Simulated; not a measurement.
Cm LVI, 41 electrons, occupied as [Kr] 4d5.

Calculated with a radial shooting solver on a logarithmic mesh with Libxc functionals: scalar-relativistic Kohn-Sham, LB94 model potential, spin-polarised, spherical densities, finite nucleus; open shells are filled with parallel spins first (spin-orbit coupling, left out, can overturn this in heavy ions); Fermi nuclear charge, rms radius 5.8153 fm.

Energy parts (hartree):
| part | energy |
|---|---|
| kinetic | 35089.2122 |
| electron-nucleus | -69169.0842 |
| Hartree | 5554.3394 |
(The LB94 potential has no energy functional, so no total or exchange-correlation energy is given.)

Orbitals (lengths in bohr, moments of r in powers of bohr; r(max) is where P^2 peaks; r(90%) holds 90 % of the orbital's charge):
orbital  occ.  eigenvalue (hartree)      <r^2>    r(max)  <1/r>  r(90%)
1s up       1             -4853.592  0.0002310  0.007503  132.7  0.0238
1s down     1             -4853.604  0.0002310  0.007503  132.7  0.0238
2s up       1             -1012.267   0.003427   0.04513  31.34  0.0839
2s down     1             -1012.183   0.003426   0.04513  31.35  0.0839
2p up       3             -848.4599   0.003134   0.03904  25.57  0.0827
2p down     3             -848.3926   0.003132   0.03904  25.57  0.0827
3s up       1             -338.0447    0.02155    0.1276  11.62   0.201
3s down     1             -337.9639    0.02157    0.1277  11.61   0.201
3p up       3             -292.6874    0.02328    0.1311  10.03   0.211
3p down     3             -292.6252    0.02330    0.1312  10.02   0.211
3d up       5             -256.7266    0.01928    0.1072  9.254   0.198
3d down     5             -256.5583    0.01931    0.1072  9.247   0.198
4s up       1             -155.5534    0.08691    0.2727  5.513   0.394
4s down     1             -155.1660    0.08671    0.2723  5.529   0.393
4p up       3             -139.1828    0.09750    0.2888  4.904   0.419
4p down     3             -138.7537    0.09734    0.2884  4.915   0.419
4d up       5             -124.9679    0.09744    0.2840  4.554   0.425
4d down     0             -124.5716    0.09720    0.2835  4.568   0.424

The highest occupied level is 4d up at -3400.6 eV. The electron density at the nucleus is 9.663e+06 e/bohr^3 (large components only). The spin density at the nucleus is -171.1 e/bohr^3 (1s 21.5, 2s -232.8, 3s 357.5, 4s -317.3). The density falls to 0.001 e/bohr^3 at r = 0.81 bohr.

The calculation behind this took 0.16 s of wall time on one thread (processor not recorded).
